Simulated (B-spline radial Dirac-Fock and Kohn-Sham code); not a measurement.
Z = 99 (einsteinium), transition energy 200 keV. The computed values come from a radial atomic solver: a Dirac-Hartree-Slater potential of the neutral atom with a Latter tail (no hole, which puts coefficients of high multipoles low close above an edge), finite nucleus with surface currents. Subshells that would emit electrons below 1 keV are left out.

Question: A pure transition shows α(K) = 0.0856, L1/L2 = 2.12 and L1/L3 = 3.43. What is its multipolarity?
A. M4
B. M2
C. E3
D. E1
E. E2
F. M3
G. M1
H. E4

Answer: D. For comparison, α(K), L1/L2, L1/L3 are E2 0.135, 0.133, 0.320; E3 0.234, 0.0976, 0.309; E4 0.390, 0.0869, 0.307; M1 4.58, 6.82, 258; M2 13.6, 6.50, 7.17; M3 22.2, 4.99, 1.30; M4 31.9, 4.01, 0.530.
